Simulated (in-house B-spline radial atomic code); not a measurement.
Ionisation energies with and without relativity, with size and susceptibility from the Dirac run. Dirac energy differences include first-order Breit, QED and recoil terms. NIST's values go from ground level to ground level; the uncertainty of those that are theory runs from under 0.1 % in few-electron ions to several per cent in heavy many-electron ones. Computed with a B-spline radial code for spherical atoms: non-relativistic Hartree-Fock and Dirac-Hartree-Fock, averages of the configuration (point nuclei without relativity, finite nuclei with it).

For ions that NIST doesn't list, the configuration is carried over from the isoelectronic series.

Some pairs differ by more than the removed electron.

```tsv
ion	configuration	configuration after	ionisation non-relativistic (eV)	ionisation Dirac Breit and QED (eV)	tabulated value (eV)	radius at density 0.001 (bohr)	diamagnetic susceptibility (10⁻⁶ cm³/mol)
V	[Ar] 3d3 4s2	[Ar] 3d4	6.604	6.846	6.746187	4.824	-37.294
Se	[Ar] 3d10 4s2 4p4	[Ar] 3d10 4s2 4p3	9.940	9.906	9.752368	4.283	-32.466
Sr	[Kr] 5s2	[Kr] 5s1	4.678	4.748	5.694867	5.328	-58.862
Zr	[Kr] 4d2 5s2	[Kr] 4d2 5s1	?	?	?	?	?
Tm	[Xe] 4f13 6s2	[Xe] 4f13 6s1	?	?	?	?	?
Bi	[Xe] 4f14 5d10 6s2 6p3	[Xe] 4f14 5d10 6s2 6p2	?	?	?	?	?
Pu	[Rn] 5f6 7s2	[Rn] 5f6 7s1	4.207	4.932	6.02576	5.328	-81.764
No	[Rn] 5f14 7s2	[Rn] 5f14 7s1	4.475	5.467	6.62621	5.073	-70.2
Db	[Rn] 5f14 6d3 7s2	[Rn] 5f14 6d2 7s2	8.605	5.425	6.8	4.954	-69.823
Og	[Rn] 5f14 6d10 7s2 7p6	[Rn] 5f14 6d10 7s2 7p5	10.155	11.470	-	4.864	-78.268
```

Question: Fill in the row of Zr.

Answer: ionisation non-relativistic (eV): 5.440; ionisation Dirac Breit and QED (eV): 5.600; tabulated value (eV): 6.634126; radius at density 0.001 (bohr): 5.153; diamagnetic susceptibility (10⁻⁶ cm³/mol): -54.626.

Question: Fill in the row of Tm.

Answer: ionisation non-relativistic (eV): 4.746; ionisation Dirac Breit and QED (eV): 5.085; tabulated value (eV): 6.184402; radius at density 0.001 (bohr): 5.191; diamagnetic susceptibility (10⁻⁶ cm³/mol): -62.026.

Question: Fill in the row of Bi.

Answer: ionisation non-relativistic (eV): 7.357; ionisation Dirac Breit and QED (eV): 7.351; tabulated value (eV): 7.285516; radius at density 0.001 (bohr): 4.804; diamagnetic susceptibility (10⁻⁶ cm³/mol): -60.365.

Run times: 40 timed runs behind this needed 0.05 to 3.4 s of wall time each (median 0.63 s), on one thread (processor not recorded).
